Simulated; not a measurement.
Consider the cleavage of the B–Sn bond: `C[B](F)[SnH3]` + `CCO` → `CCOB(C)F` + `[SnH4]`.

Gas-phase electronic energies from the program, PBE0-D4/def2-TZVP geometries. CCSD(T)/CBS adds triple-zeta CCSD(T) − MP2 to the extrapolated MP2 energy (def2 sets, frozen cores). Functionals use def2-TZVPP. def2 core potentials past Kr. For Sn outer-core shells are correlated without core-valence functions, which leaves a few kJ/mol of doubt a bond. One conformer a species, not always the lowest.

CCSD(T)/CBS gives -162.1 kJ/mol.

Q: Another level gave -170.6 kJ/mol. Which?
A. ωB97M-V/def2-TZVPP
B. PBE0-D4/def2-TZVPP
C. PBE/def2-TZVPP
D. HF/def2-TZVPP

A: A. ωB97M-V -170.6, PBE -154.5, PBE0-D4 -161.9, HF/def2-TZVPP -185.9 kJ/mol.

Largest T1 diagnostic among the species: 0.014.

In def2-TZVPP, CCSD(T) changes the Hartree–Fock value by +16.2 kJ/mol (the triples alone add +1.4 kJ/mol) and MP2 changes it by +17.1 kJ/mol. From PBE to PBE0 (25 % exact exchange), in def2-TZVPP and without D4, ΔE moves by −6.7 kJ/mol.

CCSD(T)/CBS has its own doubt, a few kJ/mol and more with outer-core shells, so smaller differences from it don't rank the levels.

Wall times of runs on species here: PBE0-D4/def2-TZVP vibrational analysis (2 runs), 22 to 63 s each. They ran on 2 threads of AMD EPYC 7R13 (where recorded). Some shared hosts; development build.
